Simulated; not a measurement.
A set of 12 reactions (redistribution), with CCSD(T)/CBS values in kJ/mol:

| reaction | ΔE |
| --- | --- |
| `CB(S)Br` + `O[Si](F)([SiH3])Cl` → `CB(Cl)Br` + `O[Si](F)([SiH3])S` | 37.0 |
| `N[SiH]([SiH3])BF` + `C1[SiH2][SiH2]S1` → `FB[SiH2][SiH3]` + `N[SiH]1[SiH2]CS1` | -27.8 |
| `[AlH2][B]1CC1` + `CC[SiH](F)Br` → `CC[SiH](F)[AlH2]` + `BrB1CC1` | 43.3 |
| `B[SiH2][SiH2][SiH3]` + `[SiH3][SiH2][GeH2][SiH2][SiH3]` → `[SiH3][SiH2][SiH2][GeH2][SiH2][SiH3]` + `B[SiH2][SiH3]` | -2.3 |
| `Cl[SiH](Cl)[GeH3]` + `C#CN[SiH3]` → `[SiH3][NH][GeH3]` + `C#C[SiH](Cl)Cl` | -85.7 |
| `[BH2][GeH2][O][SiH2]F` + `B[SiH2]O` → `F[SiH2][O][GeH3]` + `BB[SiH2]O` | -47.3 |
| `[SiH]S` + `F[Si]N([SiH3])[SiH3]` → `F[Si]S` + `[SiH]N([SiH3])[SiH3]` | 30.1 |
| `[SiH3][SiH2][GeH2][SiH2][GeH3]` + `[SiH3][SiH2][SiH2][SiH2][GeH2][SiH3]` → `[SiH3][SiH2][SiH2][SiH2][SiH2][SiH3]` + `[SiH3][GeH2][GeH2][SiH2][GeH3]` | 1.9 |
| `[SiH3][SiH2][GeH2][SiH2][GeH3]` + `OC(=S)[O][GeH3]` → `[GeH3][SiH2][GeH2][SiH2][GeH3]` + `OC(=S)O[SiH3]` | -79.2 |
| `[CH3][GaH][C](=N)F` + `C[O][AlH2]` → `C[O][GaH][CH3]` + `N=[C](F)[AlH2]` | 68.7 |
| `[CH3][SnH2][SiH2]N` + `[F][AlH][S][SiH3]` → `N[SiH2][AlH][S][SiH3]` + `[CH3][SnH2][F]` | 143.3 |
| `C[NH][Al]([F])[Br]` + `[OH][GeH2][F]` → `[OH][Al]([F])[Br]` + `C[NH][GeH2][F]` | -25.1 |

Program: an electronic-structure code. Geometries: PBE0-D4/def2-TZVP. ΔE: electronic, gas phase. CCSD(T)/CBS is the MP2 limit (def2-TZVPP, def2-QZVPP) plus CCSD(T) − MP2 in def2-TZVPP, frozen cores. This one scheme is used for every species. DFT in def2-TZVPP. B3LYP here is the variant with VWN-RPA as its local correlation; programs differ in this. Elements past krypton have def2 core potentials. For Br, Ga, Ge, Sn outer-core shells are correlated without core-valence functions, which leaves a few kJ/mol of doubt a bond. Scalar relativity is left out up to krypton. One conformer a species, not always the lowest. Close contacts that the SMILES don't draw, and that count in the energies: H···B 1.34 Å in `BB[SiH2]O`; H···Al 2.00 Å in `N[SiH2][AlH][S][SiH3]`.

Give the mean, mean absolute and largest difference (level minus CCSD(T)/CBS, kJ/mol) for: PBE-D4, PBE0-D4, B3LYP-D4, ωB97X-V, ωB97M-V, r2SCAN, PBE0, HF/def2-TZVPP, SCS-MP2/def2-TZVPP, CCSD(T)/def2-TZVPP, MP2/def2-QZVPP, HF/CBS(def2), MP2/CBS(def2), CCSD/CBS(def2). (Estimate.)

The program gave:
```csv
level,mean,mean absolute,largest
PBE-D4,-1.9,10.3,36.3
PBE0-D4,-0.2,6.8,29.7
B3LYP-D4,2.6,4.4,19.2
ωB97X-V,1.8,4.2,13.4
ωB97M-V,0.6,2.8,9.3
r2SCAN,0.1,5.6,-20.2
PBE0,0.8,6.8,30.2
HF/def2-TZVPP,11.5,12.7,90.4
SCS-MP2/def2-TZVPP,1.1,4.0,-12.9
CCSD(T)/def2-TZVPP,0.3,2.0,4.8
MP2/def2-QZVPP,-1.2,3.3,-13.2
HF/CBS(def2),11.3,12.7,88.4
MP2/CBS(def2),-1.3,3.6,-14.7
CCSD/CBS(def2),2.1,2.2,14.9
```

The largest T1 diagnostic in the set is 0.016, for `[SiH]S` (customary mark 0.02).

CCSD(T)/CBS is a level of theory with its own doubt, and the functionals carry their triple-zeta basis error, so these figures describe this set and don't rank the functionals.

Wall times of runs on species here (4 to 20 atoms): PBE-D4/def2-TZVPP single point (47 runs), 0.85 to 6 s each on 2 to 4 threads, plus one NVIDIA H100 GPU for 7 of the runs; B3LYP-D4/def2-TZVPP single point (47 runs), 1.1 to 13 s each on 2 to 4 threads, plus one NVIDIA H100 GPU for 7 of the runs; wB97X-V/def2-TZVPP single point (47 runs), 2.2 to 18 s each on 2 to 4 threads, plus one NVIDIA H100 GPU for 7 of the runs; CCSD(T)/def2-QZVPP single point (7 runs), 2.4 to 29 s each on 2 threads, plus one NVIDIA H100 GPU for 6 of the runs; PBE0-D4/def2-TZVP relaxation (47 runs), 7 s to 1.7 min each on 2 to 4 threads, plus one NVIDIA H100 GPU for 11 of the runs; PBE0-D4/def2-TZVP vibrational analysis (30 runs), 12 s to 4.8 min each on 2 to 4 threads, plus one NVIDIA H100 GPU for 3 of the runs. They ran on various AMD EPYC, Arm Neoverse and Intel Xeon processors (where recorded). Some hosts and some GPUs were shared with other jobs. The program was a development build.
